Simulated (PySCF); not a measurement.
Carbenes CXY, Y = silyl: the triplet of each member, and also the singlet for X = mercapto and X = formyl. In the formyl singlet the oxygen has bent over towards the carbene carbon, giving a bridged, oxirene-like structure rather than the open chain drawn. Gas-phase values, no solvent. Strings in code marks are SMILES.

Computed with PBE-D3(BJ)/def2-TZVP // PBE0-D3(BJ)/def2-TZVP in PySCF 2.14.0. 

```csv
species,dipole moment (D),highest occupied spin orbital (eV)
"X = silyl, multiplicity 3 (`[SiH3][C][SiH3]`)",…,-5.90
"X = cyano, multiplicity 3 (`N#C[C][SiH3]`)",…,-6.46
"X = boryl, multiplicity 3 (`B[C][SiH3]`)",0.82,-5.31
"X = ethynyl, multiplicity 3 (`C(#C)[C][SiH3]`)",0.59,-5.37
"X = mercapto, multiplicity 1 (`[SiH3][C]S`)",1.58,–
"X = mercapto, multiplicity 3 (`S[C][SiH3]`)",1.10,-4.64
"X = vinyl, multiplicity 3 (`C([C][SiH3])=C`)",…,-5.05
"X = formyl, multiplicity 1 (`[C](C=O)[SiH3]`)",1.80,–
"X = formyl, multiplicity 3 (`[C](C=O)[SiH3]`)",3.00,-6.05
"X = isocyano, multiplicity 3 (`[N+](#[C-])[C][SiH3]`)",3.54,…
"X = AlH2, multiplicity 3 (`[AlH2][C][SiH3]`)",0.23,-5.77
"X = H, multiplicity 3 (`[CH][SiH3]`)",0.47,…
```

### Question
Some entries are withheld; supply them.

### Answer

- X = silyl, multiplicity 3 (`[SiH3][C][SiH3]`), dipole moment (D): 0.00
- X = cyano, multiplicity 3 (`N#C[C][SiH3]`), dipole moment (D): 3.41
- X = vinyl, multiplicity 3 (`C([C][SiH3])=C`), dipole moment (D): 0.83
- X = isocyano, multiplicity 3 (`[N+](#[C-])[C][SiH3]`), highest occupied spin orbital (eV): -5.85
- X = H, multiplicity 3 (`[CH][SiH3]`), highest occupied spin orbital (eV): -5.83
